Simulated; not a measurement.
Reactions of CH5NOSSi (`N=C(S)[SiH2]O`).

Computed with an electronic-structure code on PBE0-D4/def2-TZVP structures; ΔE is electronic, products minus reactants. CBS: MP2 limit from def2 TZ/QZ plus the TZ coupled-cluster correction, frozen cores. This one scheme is used for every species. For Ge outer-core shells are correlated without core-valence functions, which leaves a few kJ/mol of doubt a bond. Scalar relativity is left out up to krypton. One conformer a species, not always the lowest.

```tsv
reaction	CCSD/CBS(def2) (eV)
`N=C(S)[SiH2]O` + `FCC[SiH3]` → `O[SiH2]CC[SiH3]` + `N=C(F)S`	-0.10
`N=C(S)[SiH2]O` + `F[Si](S)(Cl)Cl` → `O[SiH2]S[Si](F)(Cl)Cl` + `N=CS`	-0.73
`N=C(S)[SiH2]O` + `[SiH3]S` → `O[SiH2]S[SiH3]` + `N=CS`	-0.71
`N=C(S)[SiH2]O` + H₂S → `N=C(S)S` + `O[SiH3]`	0.52
`N=C(S)[SiH2]O` → `N=CS` + `O[SiH]`	1.96
`N=C(S)[SiH2]O` → `NC(=S)[SiH2]O`	-0.51
`N=C(S)[SiH2]O` + `N[SiH2]F` → `N=C(S)N[SiH2]F` + `O[SiH3]`	0.26
`N=C(S)[SiH2]O` + `[CH3][GeH3]` → `O[SiH2][CH2][GeH3]` + `N=CS`	-0.02
`N=C(S)[SiH2]O` → `N=C(O)S` + `[SiH2]`	3.61
`N=C(S)[SiH2]O` → `OC(=S)N[SiH3]`	0.03
```

**Question.** Give the CCSD(T)/CBS values in the same order. (Estimate.)

**Answer.** The calculation gave: -0.11, -0.73, -0.70, 0.52, 2.00, -0.52, 0.27, 0.01, 3.67, 0.03 eV.

Largest T1 diagnostic: 0.017, for `NC(=S)[SiH2]O`.

Wall times of runs on species here: PBE0-D4/def2-TZVP vibrational analysis (13 runs), 0.9 s to 4.9 min each. They ran on 2 to 4 threads of various AMD EPYC and Arm Neoverse processors (where recorded), plus one NVIDIA H100 GPU for one of the runs. Some shared hosts and GPUs; development build.
